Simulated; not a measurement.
A nudged elastic band was laid between two geometries of ClF2HHfO + H2 (8 atoms, charge 0, multiplicity 1).

These are results of RKS BLYP-D4/def2-SVP, not measurements.

```yaml
movable_images: 5
climbing_image: yes
spring: 5.0 eV/Å²
optimiser: quadratic models (default)
start_path: through a guess of the saddle point
force_threshold: 0.05 eV/Å
iteration_limit: 60
end_points: relaxed
```

First end point:

```xyz
8
Properties=species:S:1:pos:R:3
Hf -0.245 -0.182 -0.027
O -0.512 -0.275 1.876
H -0.646 -0.388 2.827
F 1.632 -0.139 -0.466
Cl -1.383 1.677 -0.990
F -0.959 -1.781 -0.821
H 1.314 2.456 1.194
H 1.050 2.077 1.805
```

Last end point:

```xyz
8
Properties=species:S:1:pos:R:3
Hf -0.101 0.550 -0.171
O 0.480 -0.094 2.038
H -0.279 -0.431 2.556
F 1.736 0.072 -0.511
Cl -0.902 1.350 -2.259
F -1.488 -0.690 0.390
H -0.170 2.176 0.730
H 0.976 0.513 2.624
```

Question: Which bonds break or form, and what moves?

Answer: Bonds broken: H7–H8. Bonds formed: Hf1–H7, O2–H8. ClF2HHfO + H2 becomes ClF2H3HfO.

Question: What energy profile does the band end with?

Answer: It converged. The highest image is number 4 of 0 to 6, 128.3 kJ/mol above the first end and 36.7 kJ/mol above the last; the last end lies 91.6 kJ/mol above the first. A vibrational analysis at the climbing image gives one clearly imaginary mode, 1033i cm⁻¹: a first-order saddle point. The orbitals stay closed-shell, which can raise the energy where a bond breaks towards radicals; this wasn't checked here.

```
image  path coordinate (Å)  energy (kJ/mol)  H7–H8 (Å)  Hf1–H7 (Å)  O2–H8 (Å)
    0                 0.00              0.0       0.77        3.30       2.82
    1                 0.80              2.2       0.77        3.27       2.72
    2                 1.59             16.2       0.77        2.91       2.31
    3                 2.39             51.5       0.78        2.42       1.91
    4                 3.19            128.3       1.09        2.07       1.20
    5                 4.14             95.1       1.97        1.88       0.98
    6                 5.08             91.6       2.77        1.86       0.98
```

Question: What is the geometry of the highest image?

Answer: 
```xyz
8
Properties=species:S:1:pos:R:3:forces:R:3
Hf 0.074 0.324 -0.050 0.02 -0.01 -0.03
O 0.361 -0.022 2.082 0.03 -0.01 0.02
H -0.226 -0.468 2.726 -0.02 0.02 0.00
F 1.761 -0.255 -0.751 -0.01 0.01 0.01
Cl -0.842 1.791 -1.687 -0.01 0.01 0.00
F -1.260 -1.062 -0.072 -0.01 -0.01 0.00
H 0.155 1.970 1.205 0.00 -0.01 0.00
H 0.228 1.167 1.945 -0.01 0.00 0.00
```

Question: What are the harmonic wavenumbers there?

Answer: 1033i, 54, 134, 147, 154, 179, 240, 360, 369, 531, 552, 651, 658, 1085, 1292, 1572, 1827, 3680 cm⁻¹.

Time of the run: 3.8 min on 2 threads of Arm Neoverse V1, on a shared host, peak memory 0.21 GiB.
